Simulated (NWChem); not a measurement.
|  | SMILES | formula | geometry optimised at |
|---|---|---|---|
| A | F[SiH](F)[SiH2]O | Si2H4OF2 | PBE0/def2-SVP |
| B | FC(F)(F)C#C | C3HF3 | PBE0/def2-SVP |
| C | [AlH2][Br] | AlH2Br | PBE0/def2-SVP |
| D | F[SiH2]CCO | C2H7FOSi | PBE0/def2-SVP |

Question: Rank by dipole moment, lowest first, as NWChem gives it at LRC-wPBEh/6-31G*. Flexible species stand in one conformer each, which need not be the lowest.

Answer: A (1.00 D), C (1.56 D), B (2.09 D), D (2.52 D)
